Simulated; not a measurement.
AlMe2(NMe2) (C₄H₁₂AlN), 18 atoms. Hardware: 2 threads of AMD EPYC 7R13 on a shared host.

Correlated methods freeze 10 core orbitals.

Task: How many basis functions does each of these runs have, and roughly what does it cost? LC-ωPBE (ω = 0.15 bohr⁻¹)/def2-SVP, charge 0 singlet, energy, from earlier orbitals; PBE0-D4/def2-TZVP, charge 1 doublet, energy, from earlier orbitals; RPA@PBE/def2-TZVP, charge 0 singlet, energy, from earlier orbitals; PBE-D4/def2-TZVP, charge 0 singlet, energy, from earlier orbitals; PBE-D4/def2-TZVP, charge 0 triplet at the geometry of the charge 0 singlet, energy, from earlier orbitals; LC-ωPBE (ω = 0.30 bohr⁻¹)/def2-SVP, charge 1 doublet at the geometry of the charge 0 singlet, energy, from earlier orbitals; PBE0-D4/def2-SVP, charge 0 singlet, energy, from earlier orbitals; r2SCAN-D4/def2-TZVP, charge 0 singlet, energy, from earlier orbitals; PBE-D4/def2-SVP, charge 0 singlet, relaxation, 5 steps; LC-ωPBE (ω = 0.10 bohr⁻¹)/def2-SVP, charge 1 doublet at the geometry of the charge 0 singlet, energy, from earlier orbitals; PBE-D4/def2-SVP, charge 1 doublet, relaxation, 17 steps; LC-ωPBE (ω = 0.15 bohr⁻¹)/def2-SVP, charge 1 doublet at the geometry of the charge 0 singlet, energy, from earlier orbitals.

Result: Other jobs shared the machine, so times can vary by a factor of up to 3. A dash marks memory too small to be measured apart from the calling script's.

```tsv
run	functions	fitting or Cholesky vectors	wall time	peak host memory (GiB)
LC-ωPBE (ω = 0.15 bohr⁻¹)/def2-SVP, charge 0 singlet, energy, from earlier orbitals	148	1693	2.5 s	–
PBE0-D4/def2-SVP, charge 0 singlet, energy, from earlier orbitals	148	1726	3.1 s	–
PBE-D4/def2-TZVP, charge 0 singlet, energy, from earlier orbitals	264	1662	4.1 s	–
LC-ωPBE (ω = 0.30 bohr⁻¹)/def2-SVP, charge 1 doublet at the geometry of the charge 0 singlet, energy, from earlier orbitals	148	1693	4.4 s	–
r2SCAN-D4/def2-TZVP, charge 0 singlet, energy, from earlier orbitals	264	1662	7 s	–
LC-ωPBE (ω = 0.15 bohr⁻¹)/def2-SVP, charge 1 doublet at the geometry of the charge 0 singlet, energy, from earlier orbitals	148	1693	9.5 s	–
PBE-D4/def2-TZVP, charge 0 triplet at the geometry of the charge 0 singlet, energy, from earlier orbitals	264	1662	9.5 s	–
PBE-D4/def2-SVP, charge 0 singlet, relaxation, 5 steps	148	1693	10 s	–
RPA@PBE/def2-TZVP, charge 0 singlet, energy, from earlier orbitals	264	1811	11 s	0.75
PBE0-D4/def2-TZVP, charge 1 doublet, energy, from earlier orbitals	264	1682	13 s	1.1
LC-ωPBE (ω = 0.10 bohr⁻¹)/def2-SVP, charge 1 doublet at the geometry of the charge 0 singlet, energy, from earlier orbitals	148	1693	14 s	–
PBE-D4/def2-SVP, charge 1 doublet, relaxation, 17 steps	148	1693	46 s	–
```
